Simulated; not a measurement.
CH7B3O, relaxed as a singlet with RKS PBE0-D4/def2-SVP, starting from the GFN2-xTB geometry. Force threshold 0.02 eV/Å.

Start:

```
atom    x (Å)    y (Å)    z (Å)
  B1  -0.0730  -0.6403   1.2537
  B2   0.2615   1.1111   0.0496
  H3   0.3985   0.5271   1.2533
  B4  -0.6456  -0.2099  -0.7454
  C5   0.3895  -0.4821  -1.7207
  O6   1.2450  -0.5640  -2.4924
  H7  -0.6611  -1.1111   0.1192
  H8  -0.9597  -0.6717   2.0265
  H9   0.8193  -1.3944   1.4041
 H10  -0.4279   2.0467   0.2380
 H11   1.3764   1.3645  -0.2409
 H12  -1.7230   0.0240  -1.1450
```

| step | energy (eV) | largest force component (eV/Å) | SCF passes |
| --- | --- | --- | --- |
| 1 | -5214.9900 | 3.028 | 25 |
| 2 | -5215.4357 | 1.167 | 31 |
| 3 | -5215.5540 | 1.609 | 31 |
| 4 | -5215.6939 | 0.829 | 35 |
| 5 | -5215.7844 | 0.490 | 30 |
| 6 | -5215.7944 | 0.116 | 31 |
| 7 | -5215.7962 | 0.097 | 30 |
| 8 | -5215.7989 | 0.068 | 31 |
| 9 | -5215.8004 | 0.078 | 31 |
| 10 | -5215.8019 | 0.107 | 30 |
| 11 | -5215.8034 | 0.125 | 31 |
| 12 | -5215.8042 | 0.061 | 31 |
| 13 | -5215.8047 | 0.053 | 31 |
| 14 | -5215.8055 | 0.075 | 31 |
| 15 | -5215.8063 | 0.144 | 31 |
| 16 | -5215.8073 | 0.181 | 30 |
| 17 (rejected) | -5215.8060 | 0.190 | 31 |
| 18 | -5215.8091 | 0.118 | 32 |
| 19 | -5215.8119 | 0.105 | 30 |
| 20 | -5215.8134 | 0.202 | 30 |
| 21 | -5215.8146 | 0.081 | 29 |
| 22 | -5215.8152 | 0.068 | 30 |
| 23 | -5215.8153 | 0.079 | 30 |
| 24 | -5215.8154 | 0.122 | 25 |
| 25 | -5215.8159 | 0.008 | 24 |

Force components are those of the run's own axes.

End:

Cartesian coordinates in Å:
```
B 0.0826 -0.4393 1.0940
B 0.0767 1.1375 0.3077
H 0.7137 0.6929 1.3830
B -0.5910 -0.3076 -0.6108
C 0.5023 -0.7759 -1.5737
O 1.3111 -1.1188 -2.2822
H -1.2530 -1.2905 -0.3357
H -0.7709 -0.6285 1.9244
H 0.9994 -1.2309 1.0290
H -0.7811 1.9090 0.6577
H 0.9887 1.5677 -0.3666
H -1.2783 0.4846 -1.2266
```

Bonds formed: B1–B2 (atoms count from 1).

No frequencies were taken in this run, so the end may be a saddle point.

Run time 30 s (4 threads of Arm Neoverse V2 on a shared host).
